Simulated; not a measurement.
Species: Ne9+. Configuration: 2s1 (not the ground configuration). Method: non-relativistic Kohn-Sham, BLYP, spin-polarised, spherical densities, point nucleus; open shells are filled with parallel spins first; computed with a radial shooting solver on a logarithmic mesh with Libxc functionals.

Normalised radial functions P(r) = r R(r), r in bohr:

```
   r/bohr * 2s up (the largest magnitude, 1.39, reaches the edge; | marks zero)
 0.009744                             |   *
    0.013                             |    *
   0.0172                             |     *
  0.02293                             |       *
  0.03059                             |         *
  0.04047                             |          *
  0.05398                             |            *
  0.07142                             |             *
  0.09526                             |            *
   0.1271                             |         *
   0.1681                             |    *
   0.2242                         *   |
   0.2991              *              |
   0.3957     *                       |
   0.5278  *                          |
   0.6983      *                      |
   0.9314               *             |
    1.242                        *    |
    1.644                            *|
```

2s up: eigenvalue -327.86 eV, 1 radial node at r = 0.198 bohr, <r> = 0.596 bohr, 90 % of the charge inside 0.905 bohr.

Cost: the run behind this took 0.04 s of wall time on one thread (processor not recorded).
